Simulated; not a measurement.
Reactions of `[F][Zn][CH2]Cl`.

Computed with an electronic-structure code on PBE0-D4/def2-TZVP structures; ΔE is electronic, products minus reactants. CCSD(T)/CBS is the MP2 limit (def2-TZVPP, def2-QZVPP) plus CCSD(T) − MP2 in def2-TZVPP, frozen cores. This one scheme is used for every species, atoms too. Functionals use def2-TZVPP. B3LYP here is the variant with VWN-RPA as its local correlation; programs differ in this. No spin–orbit coupling; open shells (•) take unrestricted orbitals. Spin–orbit coupling would lower the free atoms: a little for C, Cl, F. Bonds to Ge, Se, Zn are less sure, by a few kJ/mol each and by 10 to 20 or more in all where they break to atoms, as the def2 sets lack core-valence functions. Scalar relativity is left out up to krypton. One conformer a species, not always the lowest.

| reaction | CCSD(T)/CBS(def2) (kcal/mol) |
| --- | --- |
| `[F][Zn][CH2]Cl` + H₂ → `Cl[CH2][ZnH]` + H–F | 15.3 |
| `[F][Zn][CH2]Cl` + `C[SeH]` → `[F][Zn][CH2][SeH]` + `CCl` | -2.3 |
| `[F][Zn][CH2]Cl` → `[F][Zn][Cl]` + `[CH2]` (triplet) | 63.9 |
| `[F][Zn][CH2]Cl` → C• + Cl• + F• + 2 H• + Zn (atom) | 429.9 |
| `[F][Zn][CH2]Cl` + `[NH2][Ge][OH]` → `[OH][Zn][CH2]Cl` + `[NH2][Ge][F]` | -1.0 |
| `[F][Zn][CH2]Cl` + H₂O → `O[CH2][Zn][F]` + HCl | 11.9 |
| `[F][Zn][CH2]Cl` + H₂O → `[OH][Zn][CH2]Cl` + H–F | ? |
| `[F][Zn][CH2]Cl` + tert-butanol → `CC(C)(C)[O][Zn][F]` + `CCl` | ? |

**Question.** Fill in the missing values. (An estimate is asked.)

**Answer.** The calculation gave: `[F][Zn][CH2]Cl` + H₂O → `[OH][Zn][CH2]Cl` + H–F: +8.4 kcal/mol; `[F][Zn][CH2]Cl` + tert-butanol → `CC(C)(C)[O][Zn][F]` + `CCl`: -11.2 kcal/mol.

Largest T1 diagnostic: 0.017, for Zn (atom).

Wall times of runs on species here (2 to 16 atoms): CCSD(T)/def2-QZVPP single point (6 runs), 0.15 to 28 s each on 2 threads; PBE0-D4/def2-TZVP vibrational analysis (16 runs), 0.15 s to 4.9 min each on 2 to 4 threads, plus one NVIDIA H100 GPU for one of the runs. They ran on various AMD EPYC and Arm Neoverse processors (where recorded). Some hosts and some GPUs were shared, so the times are rough. The program was a development build.
